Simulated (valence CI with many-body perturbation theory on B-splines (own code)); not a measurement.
**Questions on Fm XVIII**

Calculated by valence CI with perturbative core correlation (CI+MBPT): five valence electrons over a frozen Dirac-Fock core [Xe] 4f14 5d10, radial functions for each j: 7 s, 7 p, 7 d, 7 f, 4 g, 2 h, with the one-electron correlation potential Σ1 (screened to all orders), the two-electron term Σ2, the three-electron term Σ3, Breit, model QED; selected single and double excitations, second order for the rest, scaled by the run's own slope (own B-spline code, finite nucleus).

No measured spectrum was set against this ion. As an estimate, terms of the open shell hold to a few per cent of their energy, and close levels can change places; configurations with another count of f electrons can be misplaced by thousands of cm⁻¹. Among the levels kept, up to 1500 cm⁻¹ of a level comes from second order outside the variational space, and about a tenth of that is noise between levels of different J, which matters for small intervals.

Levels are named by their leading jj configuration (3d3/2^4 stands for four electrons in 3d with j = 3/2), which in mixed levels can hold well under half, so a name can repeat and another be missing.

Rates and lifetimes use the calculated energies. Strong lines usually hold to 10 to 20 %, long lifetimes can be off by a factor of two.

Problem. What is the ground level?

Solution. (5f5/2^3 6s^2) J=9/2, composition 69 % 5f3.6s2 4I° + 23 % 5f3.6s2 2H° + 3 % 5f3.6s2 2G°, g = 0.786.

Problem. Name the longest-lived excited levels whose lifetime is computed, and their main decay.

Solution. (5f5/2^2 6s^2 6p1/2) J=9/2 at 20855 cm⁻¹ lives 23.8 s, mostly by E2 to (5f5/2^3 6s^2) J=9/2; (5f5/2^3 6s^2) J=5/2 at 23978 cm⁻¹ lives 1.69 s, mostly by M1 to (5f5/2^3 6s^2) J=3/2; (5f5/2^2 6s^2 6p1/2) J=7/2 at 34700 cm⁻¹ lives 409 ms, mostly by M1 to (5f5/2^2 6s^2 6p1/2) J=9/2. The lifetime of (5f5/2^3 6s^2) J=3/2 is too uncertain to give, and may be longer.

Problem. What is the ionisation energy?

Solution. 336.95 eV; NIST lists 351 ± 17 eV (theoretical).

Problem. Among levels below 300720 cm⁻¹, which E1 lines absorb most strongly from the ground level?

Solution. to (5f5/2^3 6s 6p1/2) J=7/2 at 41.63 nm, f = 0.0449; to (5f5/2^2 5f7/2 6s 6p1/2) J=11/2 at 43.15 nm, f = 0.0401; to (5f5/2^3 6s 6p1/2) J=9/2 at 40.70 nm, f = 0.0334.

Problem. How well does LS coupling describe the low levels?

Solution. Among the lowest 20 levels the leading LS term, summed over configurations, holds 51 % on average. For single configurations the figures are 45 % in LS and 73 % in jj coupling. Terms mix most in the J = 9/2 level at 49161 cm⁻¹, where the leading one holds 26 %.

The calculation behind this needed 23 min of wall time on one thread of Intel Xeon at 2.3 GHz. The host was shared with other jobs.
